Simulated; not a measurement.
Results of a calculation; reference values are marked as such.
Br4+, 31 electrons, occupied as [Ar] 3d9.5 4s2 4p1 4f0.5 (fractional occupations, a model configuration).

Level of theory: Dirac Kohn-Sham, PBE, spin-unpolarised, spherical densities, point nucleus; open shells are shared between the two j in proportion to 2j + 1 (a radial shooting solver on a logarithmic mesh with Libxc functionals).

Energy parts (hartree):
| part | energy |
|---|---|
| total | -2600.36792 |
| kinetic | 2666.82635 |
| electron-nucleus | -6208.52293 |
| Hartree | 1031.41905 |
| exchange-correlation | -90.09038 |

Orbitals (lengths in bohr, moments of r in powers of bohr):
| orbital | occ. | eigenvalue (hartree) | <r> |
|---|---|---|---|
| 1s1/2 | 2 | -491.7687 | 0.04275 |
| 2s1/2 | 2 | -66.15386 | 0.1892 |
| 2p1/2 | 2 | -59.82264 | 0.1627 |
| 2p3/2 | 4 | -58.07641 | 0.1666 |
| 3s1/2 | 2 | -11.13158 | 0.5482 |
| 3p1/2 | 2 | -8.92636 | 0.5525 |
| 3p3/2 | 4 | -8.67112 | 0.5627 |
| 3d3/2 | 3.8 | -4.84587 | 0.5732 |
| 3d5/2 | 5.7 | -4.80445 | 0.5769 |
| 4s1/2 | 2 | -2.63973 | 1.469 |
| 4p1/2 | 0.333333 | -2.08773 | 1.624 |
| 4p3/2 | 0.666667 | -2.05493 | 1.647 |
| 4d3/2 | 0 | -1.25739 | 2.132 |
| 4d5/2 | 0 | -1.25358 | 2.139 |
| 5s1/2 | 0 | -1.07868 | 3.146 |
| 5p1/2 | 0 | -0.90540 | 3.510 |
| 5p3/2 | 0 | -0.89638 | 3.544 |
| 4f5/2 | 0.214286 | -0.68161 | 3.288 |
| 4f7/2 | 0.285714 | -0.68155 | 3.289 |
| 5f5/2 | 0 | -0.41028 | 6.051 |
| 5f7/2 | 0 | -0.41024 | 6.052 |

The highest occupied level is 4f7/2 at -18.546 eV. The configuration is held as typed, so some empty levels lie below it. Summed over all electrons, <r^2> = 21.10 bohr^2, which gives a Langevin (diamagnetic) susceptibility term of -16.7 x 10^-6 cm^3/mol. The density falls to 0.001 e/bohr^3 at r = 3.60 bohr.

Run time: the run behind this took 0.14 s (wall time) on one thread (processor not recorded).
